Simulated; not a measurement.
Consider the isomerisation: `[CH3][SnH]([OH])[SH]` → `SC[O][SnH3]`.

Calculated with an electronic-structure code (gas phase, PBE0-D4/def2-TZVP geometries, no zero-point term in ΔE). CCSD(T)/CBS is the MP2 limit (def2-TZVPP, def2-QZVPP) plus CCSD(T) − MP2 in def2-TZVPP, frozen cores. DFT in def2-TZVPP. B3LYP here is the variant with VWN-RPA as its local correlation; programs differ in this. def2 core potentials past Kr. For Sn outer-core shells are correlated without core-valence functions, which leaves a few kJ/mol of doubt a bond. One conformer a species, not always the lowest.

```
         level  ΔE (kcal/mol)  difference from CCSD(T)/CBS
        PBE-D4           42.7                         -4.5
     r2SCAN-D4           44.2                         -3.0
       PBE0-D4           43.7                         -3.5
       ωB97M-V           43.8                         -3.4
        B2PLYP           45.4                         -1.8
         B3LYP           44.2                         -3.0
MP2/def2-TZVPP           48.1                          0.9
MP2/def2-QZVPP           49.5                          2.3
  HF/CBS(def2)           44.4                         -2.8
CCSD/CBS(def2)           47.4                          0.2
   CCSD(T)/CBS           47.2                            0
```

Largest T1 diagnostic among the species: 0.014.

The D4 term adds −0.9 kcal/mol with B3LYP and −0.4 kcal/mol with PBE0; it sums over pairs of atoms, weighted by their polarisabilities, and B3LYP, whose exchange is more repulsive, gets the larger term. From PBE to PBE0 (25 % exact exchange), in def2-TZVPP and without D4, ΔE moves by +0.9 kcal/mol.

CCSD(T)/CBS has its own doubt, a few kJ/mol and more with outer-core shells, so smaller differences from it don't rank the levels.

Wall-clock times of runs on species here (10 atoms): PBE-D4/def2-TZVPP single point (2 runs), 2.5 to 4.1 s each; r2SCAN-D4/def2-TZVPP single point (2 runs), 4.8 to 6 s each; B97M-V/def2-TZVPP single point, 8 s; MP2/def2-QZVPP single point (2 runs), 19 to 29 s each; PBE0-D4/def2-TZVP relaxation (2 runs), 28 s to 2.9 min each; PBE0-D4/def2-TZVP vibrational analysis, 3.1 min. They ran on 4 threads of Arm Neoverse V1 or Intel Xeon Platinum 8259CL. The hosts were shared with other jobs. The program was a development build.
